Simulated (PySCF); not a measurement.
# C₆ coefficients of unlike pairs at PBE0

Calculated with PySCF 2.14 from the dipole response of each species, C₆(A,B) = (3/π) ∫ α_A(iu) α_B(iu) du, in atomic units, from isotropic polarisabilities. For ions this is the dispersion term alone; charge-induced terms of lower order in 1/R come first.

| species | configuration | basis | relativity | α (bohr³) | C₆ (like pair) |
| --- | --- | --- | --- | --- | --- |
| At³⁺ | [Xe] 4f14 5d10 6s2 6p2 (3P) | aug-cc-pVQZ-PP with ECP60MDF (7s7p5d3f2g) | core potential | 11.24 | 75.75 |
| C | [He] 2s2 2p2 (3P) | dyall-av3z (15s9p3d2f) | spin-free X2C | 12.59 | 50.51 |
| Sc³⁺ | [Ar] (1S) | def2-TZVPPD (6s6p4d2f1g) | none | 2.125 | 5.452 |
| Ge⁺ | [Ar] 3d10 4s2 4p1 (2P) | aug-cc-pVQZ-DK (8s7p5d3f2g) | spin-free X2C | 18.94 | 108.8 |

(1) Estimate C₆ for Sc³⁺ with At³⁺.

No spin-orbit coupling is included, so At³⁺, close to jj coupling, stand for model states.

The other pairs:

| pair | C₆ |
| --- | --- |
| C, At³⁺ | 59.10 |
| Sc³⁺, C | 14.01 |
| Ge⁺, Sc³⁺ | 20.26 |
| Ge⁺, At³⁺ | 86.05 |
| Ge⁺, C | 74.06 |

Results:

(1) The integral gives 19.56. The combination rule 2 C_A C_B / (C_A α_B/α_A + C_B α_A/α_B) gives 19.14 and the geometric mean 20.32.
